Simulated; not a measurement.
Ra LXII, 27 electrons, occupied as [Ar] 3d9. All-electron calculation, Dirac Kohn-Sham, PBE, spin-unpolarised, spherical densities, point nucleus; open shells are shared between the two j in proportion to 2j + 1. Program: a radial shooting solver on a logarithmic mesh with Libxc functionals.

Normalised radial functions P(r) = r R(r) (large component), r in bohr:

r	2p3/2
0.00169	0.0496
0.001875	0.0599
0.002097	0.0733
0.002327	0.0884
0.002603	0.1080
0.002888	0.1299
0.00323	0.1582
0.003585	0.1897
0.004009	0.2302
0.004485	0.2788
0.004976	0.3324
0.005566	0.4006
0.006176	0.4752
0.006908	0.5692
0.007665	0.6709
0.008573	0.7977
0.009513	0.9330
0.01064	1.0991
0.0119	1.2874
0.01321	1.4827
0.01477	1.7147
0.01639	1.9491
0.01833	2.2189
0.02034	2.4815
0.02275	2.7707
0.02525	3.0373
0.02824	3.3112
0.03158	3.5579
0.03505	3.7491
0.0392	3.8986
0.04349	3.9718
0.04865	3.9672
0.05398	3.8777
0.06038	3.6864
0.067	3.4245
0.07494	3.0641
0.08382	2.6429
0.093	2.2217
0.104	1.7646
0.1154	1.3626
0.1291	0.9780
0.1433	0.6805
0.1602	0.4313
0.1778	0.2640
0.1989	0.1436
0.2224	0.0712
0.2468	0.0338
0.2761	0.0136
0.3063	0.0052
0.3426	0.0016
0.3802	0.0005
0.4252	0.0001
0.4718	0.0000
0.5278	0.0000

2p3/2: eigenvalue -19133.2 eV, 0 radial nodes, <r> = 0.0586 bohr, 90 % of the charge inside 0.0952 bohr.

Timing: the run behind this took 0.08 s of wall time on one thread (processor not recorded).
